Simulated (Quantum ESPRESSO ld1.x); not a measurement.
Species: the lawrencium ion Lr+. Configuration: [Rn] 5f14 7s2. Calculated with ld1.x of Quantum ESPRESSO 7.5: Dirac Kohn-Sham, LDA (Slater exchange, Perdew-Zunger correlation), spin-unpolarised, spherical densities, point nucleus.

Radial electron density D(r) = 4 pi r^2 rho(r):

```
   r/bohr * D(r) (the largest magnitude, 205, reaches the edge; | marks zero)
0.0005718 |     *
0.0007812 |        *
 0.001076 |            *
  0.00147 |                 *
 0.002008 |                        *
 0.002765 |                               *
 0.003777 |                                      *
 0.005202 |                                            *
 0.007107 |                                             *
 0.009787 |                                           *
  0.01337 |                                       *
  0.01827 |                                        *
  0.02515 |                                                *
  0.03436 |                                                      *
  0.04732 |                                                 *
  0.06465 |                                            *
  0.08903 |                                                    *
   0.1216 |                                                 *
   0.1662 |                                    *
   0.2288 |                                        *
   0.3126 |                               *
   0.4305 |                *
   0.5882 |              *
     0.81 |          *
    1.107 |     *
    1.512 |  *
    2.082 |*
    2.844 *
    3.917 *
    5.351 *
    7.369 *
```

D(r) has 5 maxima, at r = 0.00694, 0.0355, 0.100, 0.242, 0.543 bohr, and minima at 0.0153, 0.0621, 0.176, 0.505 bohr, inside which lie 2.16, 10.69, 30.37, 64.35 electrons.

Run time: the run behind this took 0.84 s of wall time on one thread (processor not recorded).
